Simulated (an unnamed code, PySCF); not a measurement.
Breaking the O4–H5 bond in GaH5O2 (SMILES O.[OH][GaH2]) (multiplicity 1 held, fragments rigid). Energies count from the point at 0.961 Å.
Geometry at that point (charge 0, multiplicity 1):
```
atom    x (Å)    y (Å)    z (Å)
----  -------  -------  -------
Ga     0.4684  -0.2602  -0.1640
H      0.8584  -1.5572   0.6207
H      1.4224   0.7688  -0.8582
O     -1.2645  -0.2066  -0.8197
H     -1.7315  -1.0457  -0.7851
O     -0.4406   1.0721   1.3246
H     -1.2664   0.9820   0.8045
H     -0.1617   1.9942   1.2641
```

R- and RO- levels are restricted; in cc, def2 and unpolarised 6-31G sets they are followed outwards from rest. Unrestricted levels (U-) break spin symmetry where that is lower. Active spaces are followed from a long bond inwards. Curves can end on different states.

Cores are frozen in the correlated methods. Filled d and f shells under p-block atoms count as core. Rows in LANL2DZ carry no dispersion term and start afresh at each structure. LANL2DZ brings its own core potentials from Na on.

The values were computed with the unnamed code (Gaussian orbitals); PySCF for LANL2DZ rows. Each number belongs to the level named beside it.

Energies in eV.

```
R (Å)  U-r2SCAN/cc-pVTZ  U-B3LYP/LANL2DZ  R-B3LYP/cc-pVTZ  U-wB97X-V/cc-pVTZ  R-MP2/cc-pVTZ  FIC-MRCISD+Q on CASSCF(4,3)/cc-pVTZ
-----  ----------------  ---------------  ---------------  -----------------  -------------  -----------------------------------
0.769              1.54             1.80             1.54               1.55           1.56                                 1.50
0.865              0.30             0.40             0.29               0.29           0.30                                 0.28
0.961              0.00             0.00             0.00               0.00           0.00                                 0.00
1.057              0.20             0.12             0.20               0.21           0.20                                 0.22
1.153              0.64             0.51             0.64               0.68           0.66                                 0.68
1.297              1.49             1.31             1.49               1.57           1.54                                 1.55
1.441              2.37             2.15             2.37               2.50           2.45                                 2.42
1.682              3.66             3.44             3.69               3.92           3.80                                 3.61
1.922              4.37              ___             4.74               4.68           4.85                                 4.39
2.210              4.77              ___             5.67               5.01           5.72                                 4.88
2.595              4.96             4.84             6.48               5.13           6.33                                 5.11
3.075              5.03             4.90             7.05               5.16           6.41                                 5.18
```

Q: What belongs in the gaps?

A: 
- 2.210, U-B3LYP/LANL2DZ: 4.64
- 1.922, U-B3LYP/LANL2DZ: 4.23

Doubts at one or more of the structures used: a spin-contaminated determinant (U-r2SCAN/cc-pVTZ, U-B3LYP/LANL2DZ, U-wB97X-V/cc-pVTZ); a restricted determinant that unrestricted orbitals would lower (R-B3LYP/cc-pVTZ, R-MP2/cc-pVTZ); active orbitals that take no part (FIC-MRCISD+Q on CASSCF(4,3)/cc-pVTZ).

The unnamed code is an electronic-structure program.
